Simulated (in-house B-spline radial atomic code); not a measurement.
Orbital energies and mean radii along the 73-electron series, configuration [Xe] 4f14 5d5. The effective charge is n√(-2ε), a non-relativistic measure. Computed with an all-electron radial atomic-structure program (B-spline basis): non-relativistic Hartree-Fock, average of the configuration, point nuclei.

For ions that NIST doesn't list, the configuration is carried over from the isoelectronic series.

This level leaves out relativity, spin-orbit splitting included, which matters for heavy ions.

```json
{"ion": "Cf25+", "Z": "98", "energy of 5s (Eh)": "-32.835", "mean radius of 5s (bohr)": "0.64513", "energy of 5d (Eh)": "-25.914", "mean radius of 5d (bohr)": "0.69032", "energy of 4f (Eh)": "-44.85", "mean radius of 4f (bohr)": "0.3063", "effective charge of 5s": "40.518"}
{"ion": "Es26+", "Z": "99", "energy of 5s (Eh)": "-34.626", "mean radius of 5s (bohr)": "0.63346", "energy of 5d (Eh)": "-27.524", "mean radius of 5d (bohr)": "0.67534", "energy of 4f (Eh)": "-47.481", "mean radius of 4f (bohr)": "0.3008", "effective charge of 5s": "41.609"}
{"ion": "Fm27+", "Z": "100", "energy of 5s (Eh)": "-36.459", "mean radius of 5s (bohr)": "0.62224", "energy of 5d (Eh)": "-29.176", "mean radius of 5d (bohr)": "0.66105", "energy of 4f (Eh)": "-50.177", "mean radius of 4f (bohr)": "0.29551", "effective charge of 5s": "42.696"}
{"ion": "Md28+", "Z": "101", "energy of 5s (Eh)": "-38.333", "mean radius of 5s (bohr)": "0.61143", "energy of 5d (Eh)": "-30.87", "mean radius of 5d (bohr)": "0.64741", "energy of 4f (Eh)": "-52.938", "mean radius of 4f (bohr)": "0.29042", "effective charge of 5s": "43.78"}
{"ion": "No29+", "Z": "102", "energy of 5s (Eh)": "-40.249", "mean radius of 5s (bohr)": "0.60102", "energy of 5d (Eh)": "-32.605", "mean radius of 5d (bohr)": "0.63437", "energy of 4f (Eh)": "-55.764", "mean radius of 4f (bohr)": "0.28551", "effective charge of 5s": "44.86"}
{"ion": "Lr30+", "Z": "103", "energy of 5s (Eh)": "-42.206", "mean radius of 5s (bohr)": "0.59097", "energy of 5d (Eh)": "-34.382", "mean radius of 5d (bohr)": "0.62189", "energy of 4f (Eh)": "-58.655", "mean radius of 4f (bohr)": "0.28077", "effective charge of 5s": "45.938"}
{"ion": "Rf31+", "Z": "104", "energy of 5s (Eh)": "?", "mean radius of 5s (bohr)": "?", "energy of 5d (Eh)": "?", "mean radius of 5d (bohr)": "?", "energy of 4f (Eh)": "?", "mean radius of 4f (bohr)": "?", "effective charge of 5s": "?"}
{"ion": "Db32+", "Z": "105", "energy of 5s (Eh)": "-46.243", "mean radius of 5s (bohr)": "0.57189", "energy of 5d (Eh)": "-38.06", "mean radius of 5d (bohr)": "0.59846", "energy of 4f (Eh)": "-64.63", "mean radius of 4f (bohr)": "0.27179", "effective charge of 5s": "48.085"}
{"ion": "Sg33+", "Z": "106", "energy of 5s (Eh)": "-48.324", "mean radius of 5s (bohr)": "0.56283", "energy of 5d (Eh)": "-39.961", "mean radius of 5d (bohr)": "0.58744", "energy of 4f (Eh)": "-67.714", "mean radius of 4f (bohr)": "0.26752", "effective charge of 5s": "49.155"}
{"ion": "Bh34+", "Z": "107", "energy of 5s (Eh)": "-50.445", "mean radius of 5s (bohr)": "0.55407", "energy of 5d (Eh)": "-41.903", "mean radius of 5d (bohr)": "0.57685", "energy of 4f (Eh)": "-70.863", "mean radius of 4f (bohr)": "0.26339", "effective charge of 5s": "50.222"}
{"ion": "Hs35+", "Z": "108", "energy of 5s (Eh)": "-52.608", "mean radius of 5s (bohr)": "0.54559", "energy of 5d (Eh)": "-43.887", "mean radius of 5d (bohr)": "0.56666", "energy of 4f (Eh)": "-74.075", "mean radius of 4f (bohr)": "0.25939", "effective charge of 5s": "51.287"}
{"ion": "Mt36+", "Z": "109", "energy of 5s (Eh)": "-54.811", "mean radius of 5s (bohr)": "0.53737", "energy of 5d (Eh)": "-45.911", "mean radius of 5d (bohr)": "0.55685", "energy of 4f (Eh)": "-77.352", "mean radius of 4f (bohr)": "0.25552", "effective charge of 5s": "52.35"}
{"ion": "Ds37+", "Z": "110", "energy of 5s (Eh)": "-57.056", "mean radius of 5s (bohr)": "0.52941", "energy of 5d (Eh)": "-47.976", "mean radius of 5d (bohr)": "0.5474", "energy of 4f (Eh)": "-80.693", "mean radius of 4f (bohr)": "0.25177", "effective charge of 5s": "53.412"}
{"ion": "Rg38+", "Z": "111", "energy of 5s (Eh)": "?", "mean radius of 5s (bohr)": "?", "energy of 5d (Eh)": "?", "mean radius of 5d (bohr)": "?", "energy of 4f (Eh)": "?", "mean radius of 4f (bohr)": "?", "effective charge of 5s": "?"}
{"ion": "Cn39+", "Z": "112", "energy of 5s (Eh)": "-61.668", "mean radius of 5s (bohr)": "0.51421", "energy of 5d (Eh)": "-52.23", "mean radius of 5d (bohr)": "0.52948", "energy of 4f (Eh)": "-87.567", "mean radius of 4f (bohr)": "0.2446", "effective charge of 5s": "55.528"}
{"ion": "Fl41+", "Z": "114", "energy of 5s (Eh)": "-66.442", "mean radius of 5s (bohr)": "0.49989", "energy of 5d (Eh)": "-56.648", "mean radius of 5d (bohr)": "0.51277", "energy of 4f (Eh)": "-94.697", "mean radius of 4f (bohr)": "0.23785", "effective charge of 5s": "57.638"}
{"ion": "Mc42+", "Z": "115", "energy of 5s (Eh)": "?", "mean radius of 5s (bohr)": "?", "energy of 5d (Eh)": "?", "mean radius of 5d (bohr)": "?", "energy of 4f (Eh)": "?", "mean radius of 4f (bohr)": "?", "effective charge of 5s": "?"}
{"ion": "Lv43+", "Z": "116", "energy of 5s (Eh)": "-71.38", "mean radius of 5s (bohr)": "0.48638", "energy of 5d (Eh)": "-61.228", "mean radius of 5d (bohr)": "0.49713", "energy of 4f (Eh)": "-102.08", "mean radius of 4f (bohr)": "0.23147", "effective charge of 5s": "59.741"}
{"ion": "Ts44+", "Z": "117", "energy of 5s (Eh)": "-73.91", "mean radius of 5s (bohr)": "0.4799", "energy of 5d (Eh)": "-63.58", "mean radius of 5d (bohr)": "0.48968", "energy of 4f (Eh)": "-105.87", "mean radius of 4f (bohr)": "0.22842", "effective charge of 5s": "60.791"}
{"ion": "Og45+", "Z": "118", "energy of 5s (Eh)": "-76.481", "mean radius of 5s (bohr)": "0.47361", "energy of 5d (Eh)": "-65.972", "mean radius of 5d (bohr)": "0.48246", "energy of 4f (Eh)": "-109.72", "mean radius of 4f (bohr)": "0.22545", "effective charge of 5s": "61.839"}
```

(1) Fill in the row of Rf31+.

(2) Fill in the row of Rg38+.

(3) Fill in the row of Mc42+.

(4) How does the screening of 5s change?

## Answers

(1) energy of 5s (Eh): -44.204; mean radius of 5s (bohr): 0.58126; energy of 5d (Eh): -36.201; mean radius of 5d (bohr): 0.60993; energy of 4f (Eh): -61.61; mean radius of 4f (bohr): 0.2762; effective charge of 5s: 47.013.

(2) energy of 5s (Eh): -59.341; mean radius of 5s (bohr): 0.5217; energy of 5d (Eh): -50.083; mean radius of 5d (bohr): 0.53828; energy of 4f (Eh): -84.098; mean radius of 4f (bohr): 0.24813; effective charge of 5s: 54.471.

(3) energy of 5s (Eh): -68.891; mean radius of 5s (bohr): 0.49304; energy of 5d (Eh): -58.918; mean radius of 5d (bohr): 0.50482; energy of 4f (Eh): -98.357; mean radius of 4f (bohr): 0.23462; effective charge of 5s: 58.69.

(4) Z less the effective charge goes from 57.48 at Z = 98 to 56.16 at Z = 118.

Run times: 20 timed runs behind this took 0.07 to 0.24 s of wall time each (median 0.11 s), on one thread (processor not recorded).
